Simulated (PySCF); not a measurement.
## How the electrostatic solvation energy scales with the dielectric constant

System: H₂ClF₂GeN (SMILES [NH2][Ge]([F])([F])[Cl]), singlet, geometry from GFN2-xTB. Level: PySCF with PBE/6-31G. Sums are taken with unrounded values, so a last digit can differ.

IEF-PCM at a fixed geometry gives E(solvent) - E(gas) = -8.78 kcal/mol in acetonitrile (ε = 35.688). Other solvents: dichloromethane (ε = 8.93), toluene (ε = 2.3741).

Q: Estimate the other solvents by scaling with f(ε) = (ε - 1)/(2ε + 1) (Onsager, for a dipole).

A: f = 0.4793 for acetonitrile; each estimate is -8.78 × f(ε)/0.4793.
| solvent | f(ε) | estimate (kcal/mol) | IEF-PCM run (kcal/mol) |
|---|---|---|---|
| dichloromethane | 0.4205 | -7.71 | -7.63 |
| toluene | 0.2390 | -4.38 | -4.23 |
The scaling leaves out higher multipoles, the cavity's shape and the solute's polarisation. Cavity and dispersion terms are in neither column.
